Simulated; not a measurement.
Species: Ac61+. Configuration: [Ar] 3d10. Calculated with a radial shooting solver on a logarithmic mesh with Libxc functionals: scalar-relativistic Kohn-Sham, exchange-only LDA, spin-polarised, spherical densities, point nucleus.

Radial electron density D(r) = 4 pi r^2 rho(r):

r (bohr)  D(r) (e/bohr)
0.001663          35.67
0.001845          40.41
0.002064          46.04
0.00229           51.76
0.002562          58.41
0.002842          65.01
0.003179          72.51
0.003528          79.73
0.003946          87.64
0.004378          94.94
0.004897          102.5
0.005434          109.1
0.006078          115.3
0.006744          120.1
0.007543          123.9
0.00837           125.9
0.009362          126.3
0.01039           125.2
0.01162           122.6
0.01289           119.2
0.01442           115.2
0.016             111.9
0.0179            109.9
0.01986           110.2
0.02221           113.7
0.02465           120.0
0.02757           129.8
0.03059           140.6
0.03421           152.3
0.03796           161.2
0.04246           166.6
0.04712           166.3
0.0527            160.2
0.05848           150.3
0.06541           138.0
0.07258           128.4
0.08118           123.2
0.09007           124.4
0.1007            130.9
0.1118            138.2
0.125             142.4
0.1387            138.6
0.1552            124.5
0.1722            103.3
0.1926            76.11
0.2137            51.48
0.239             29.78
0.2652            15.75
0.2967            6.817
0.3292            2.682
0.3682           0.8175
0.4086           0.2247
0.457           0.04472
0.5071         0.007938

D(r) has 3 maxima, at r = 0.00914, 0.0446, 0.126 bohr, and minima at 0.0186, 0.0838 bohr, inside which lie 1.88, 11.13 electrons.

Timing: the run behind this took 0.16 s of wall time on one thread (processor not recorded).
